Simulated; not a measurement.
```yaml
crystal:
  periodic: [false, false, false]
  atoms:
    - {symbol: Sn, position_ang: [-2.184411, 0.541861, 2.238725]}
    - {symbol: Si, position_ang: [-1.918591, 3.524624, -0.872909]}
    - {symbol: Si, position_ang: [0.791628, -2.169618, 1.978888]}
    - {symbol: Si, position_ang: [3.510359, -1.933313, -0.650768]}
    - {symbol: Si, position_ang: [0.625170, 0.614664, -0.664052]}
    - {symbol: Si, position_ang: [-0.636494, -0.821474, 0.696654]}
    - {symbol: Si, position_ang: [-0.780629, 1.861803, -2.073247]}
    - {symbol: Sn, position_ang: [-3.594467, 2.396342, 0.719545]}
    - {symbol: Si, position_ang: [2.081165, -0.652013, -2.000019]}
    - {symbol: Si, position_ang: [2.185744, -3.432204, 0.575969]}
    - {symbol: H, position_ang: [-3.231212, -0.505308, 3.109263]}
    - {symbol: H, position_ang: [-1.200029, 1.367748, 3.378732]}
    - {symbol: H, position_ang: [-2.613158, 4.475425, -1.798618]}
    - {symbol: H, position_ang: [-0.924334, 4.298567, -0.063820]}
    - {symbol: H, position_ang: [-0.010470, -3.050253, 2.887151]}
    - {symbol: H, position_ang: [1.637761, -1.267853, 2.824390]}
    - {symbol: H, position_ang: [4.526797, -2.658571, -1.477592]}
    - {symbol: H, position_ang: [4.228900, -1.026361, 0.300063]}
    - {symbol: H, position_ang: [1.420020, 1.537245, 0.211021]}
    - {symbol: H, position_ang: [-1.467047, -1.687490, -0.203196]}
    - {symbol: H, position_ang: [-1.771260, 0.920047, -2.686472]}
    - {symbol: H, position_ang: [0.030782, 2.467531, -3.177860]}
    - {symbol: H, position_ang: [-4.788642, 1.579420, -0.205232]}
    - {symbol: H, position_ang: [-4.388784, 3.550911, 1.712545]}
    - {symbol: H, position_ang: [1.247973, -1.573228, -2.837816]}
    - {symbol: H, position_ang: [2.854252, 0.247355, -2.915133]}
    - {symbol: H, position_ang: [1.337437, -4.222710, -0.372023]}
    - {symbol: H, position_ang: [3.031551, -4.383146, 1.365801]}
basis:
  gaussian: {orbitals: def2-TZVP}
magnetization: {spin_polarized: true, initial_magnetization: 2}
hamiltonian: {xc: pbe0, dispersion: d4}
scf: {omitted_lower_state_checks: [starts]}
output: {orbitals: {seedname: orbitals}}
```

```sh
$ dft run in.yaml --threads 4 --pin off --events-out ev --progress --plain --max-ram 6963MiB
```

(1) Does this run fit into the memory that it is given?

## Answers

(1) No. It has 504 basis functions, and the program plans for 9 GiB where 7 GiB are given.

Timing: the PBE0-D4/def2-TZVP single point behind this (28 atoms in its input) lasted 13 s of wall time on 4 threads of Arm Neoverse V2. The host was shared, and the program was a development build.
